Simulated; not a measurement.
Reactions of C₃H₉Sb, SMILES `CC[CH2][SbH2]`.

Program: an electronic-structure code. Geometries: PBE0-D4/def2-TZVP. ΔE: electronic, gas phase. CCSD(T)/CBS is the MP2 limit (def2-TZVPP, def2-QZVPP) plus CCSD(T) − MP2 in def2-TZVPP, frozen cores. This one scheme is used for every species, atoms too. Functionals use def2-TZVPP. B3LYP here is the variant with VWN-RPA as its local correlation; programs differ in this. No spin–orbit coupling; open shells (•) take unrestricted orbitals. Spin–orbit coupling would lower the free atoms: a little for C. def2 core potentials past Kr. For Sb, Te outer-core shells are correlated without core-valence functions, so the limit isn't a true one: a few kJ/mol of doubt a bond, and 10 to 20 or more in all where bonds break to atoms. One conformer a species, not always the lowest.

```json
{"reaction": "`CC[CH2][SbH2]` + HCl → `[Cl][SbH2]` + propane", "B3LYP-D4 (kJ/mol)": "-94", "HF/CBS(def2) (kJ/mol)": "-113", "CCSD(T)/CBS(def2) (kJ/mol)": "-82"}
{"reaction": "`CC[CH2][SbH2]` + H₂S → `S[CH2][SbH2]` + ethane", "B3LYP-D4 (kJ/mol)": "12", "HF/CBS(def2) (kJ/mol)": "12", "CCSD(T)/CBS(def2) (kJ/mol)": "17"}
{"reaction": "`CC[CH2][SbH2]` + H₂Te → `[SbH2][TeH]` + propane", "B3LYP-D4 (kJ/mol)": "-112", "HF/CBS(def2) (kJ/mol)": "-121", "CCSD(T)/CBS(def2) (kJ/mol)": "-106"}
{"reaction": "`CC[CH2][SbH2]` → 3 C• + 9 H• + Sb•", "B3LYP-D4 (kJ/mol)": "4552", "HF/CBS(def2) (kJ/mol)": "3353", "CCSD(T)/CBS(def2) (kJ/mol)": "4542"}
{"reaction": "`CC[CH2][SbH2]` + silanol → `[SiH3][O][SbH2]` + propane", "B3LYP-D4 (kJ/mol)": "-40", "HF/CBS(def2) (kJ/mol)": "-55", "CCSD(T)/CBS(def2) (kJ/mol)": "-31"}
{"reaction": "`CC[CH2][SbH2]` + acetaldehyde → `CCCC(C)=O` + stibine", "B3LYP-D4 (kJ/mol)": "-14", "HF/CBS(def2) (kJ/mol)": "-19", "CCSD(T)/CBS(def2) (kJ/mol)": "-9"}
{"reaction": "`CC[CH2][SbH2]` + H₂ → `[CH3][SbH2]` + ethane", "B3LYP-D4 (kJ/mol)": "-68", "HF/CBS(def2) (kJ/mol)": "-92", "CCSD(T)/CBS(def2) (kJ/mol)": "-61"}
{"reaction": "`CC[CH2][SbH2]` → `C[CH](C)[SbH2]`", "B3LYP-D4 (kJ/mol)": "2", "HF/CBS(def2) (kJ/mol)": "9", "CCSD(T)/CBS(def2) (kJ/mol)": "2"}
{"reaction": "`CC[CH2][SbH2]` → `[CH2]` (triplet) + `C[CH2][SbH2]`", "B3LYP-D4 (kJ/mol)": "428", "HF/CBS(def2) (kJ/mol)": "290", "CCSD(T)/CBS(def2) (kJ/mol)": "438"}
```

Largest T1 diagnostic: 0.014, for `CC=O`.

Wall-clock times of runs on species here (2 to 16 atoms): PBE0-D4/def2-TZVPP single point (19 runs), 0.05 to 4 s each on 2 to 4 threads, plus one NVIDIA H100 GPU for one of the runs; CCSD(T)/def2-QZVPP single point (8 runs), 0.15 s to 4.8 min each on 2 threads; CCSD(T)/def2-TZVPP single point (19 runs), 0.1 s to 3.1 min each on 2 to 4 threads, plus one NVIDIA H100 GPU for one of the runs; PBE0-D4/def2-TZVP vibrational analysis (17 runs), 0.15 s to 3 min each on 2 to 4 threads. They ran on various AMD EPYC, Arm Neoverse and Intel Xeon processors (where recorded). Some hosts and some GPUs were shared, so the times are rough. The program was a development build.
